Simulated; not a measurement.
Question: Spin polarisation of the 6p2 shell in Pb. Start: [Hg] 6p(up 1, down 1); electrons of 6p are moved from spin down to spin up, other shells keep equal spins. All-electron calculation, non-relativistic Kohn-Sham, SCAN, spin-polarised, spherical densities, point nucleus; meta-GGA in the generalised Kohn-Sham scheme. Program: a radial shooting solver on a logarithmic mesh with Libxc functionals. Estimate the energy gained and the exchange splitting at a moment of 1.5 Bohr magnetons.

Answer: At moment 1.5 the spin-polarisation energy is -0.434 eV and the 6p exchange splitting 1.159 eV, that is 0.772 eV per Bohr magneton; E = -I m^2/4 would give I = 0.771 eV.

Time and hardware: of two timed runs behind this, the shorter took 0.31 s of wall time and the longer 0.46 s, on one thread (processor not recorded).
